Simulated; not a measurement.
Problem. The astatine anion At-, [Rn], held by a Watson sphere: a shell of charge +1 at radius R that stands for the Madelung well of a crystal (potential energy -1/R inside, -1/r outside, in hartree with lengths in bohr). Calculated with a radial shooting solver on a logarithmic mesh with Libxc functionals: scalar-relativistic Kohn-Sham, LDA (Slater exchange, VWN5 correlation), spin-unpolarised, spherical densities, point nucleus. Response by self-consistent Sternheimer equations with the Hartree and adiabatic LDA kernel, the relativistic mass of each level held fixed and spin-orbit coupling left out. The sphere does not respond.

R (bohr)  e(5d) (eV)  e(6s) (eV)  e(6p) (eV)  <r> 6p (bohr)  sum of <r^2> (bohr^2)  X-ray form factor at sin(theta)/lambda = 0.3 1/angstrom  alpha (bohr^3)
2.75         -39.168     -19.729      -7.279          2.646                  84.98                                                   63.638           44.96
2.94         -38.976     -19.488      -7.116          2.669                  85.92                                                   63.648           47.14
3.26         -38.689     -19.115      -6.823          2.705                  87.41                                                   63.663           51.06
4.33         -37.822     -18.064      -5.832          2.790                  91.22                                                   63.690           64.56
4.52         -37.676     -17.901      -5.668          2.800                  91.71                                                   63.692           66.82
6.41         -36.427     -16.586      -4.326          2.853                  94.58                                                   63.698           84.35

Estimate the row for R = 4.1 bohr.

Solution. e(5d) (eV) -38.002; e(6s) (eV) -18.269; e(6p) (eV) -6.038; <r> 6p (bohr) 2.776; sum of <r^2> (bohr^2) 90.55; X-ray form factor at sin(theta)/lambda = 0.3 1/angstrom 63.687; alpha (bohr^3) 61.73.

Time and hardware: 7 timed runs behind this needed 0.41 to 0.43 s of wall time each (median 0.42 s), on one thread (processor not recorded).
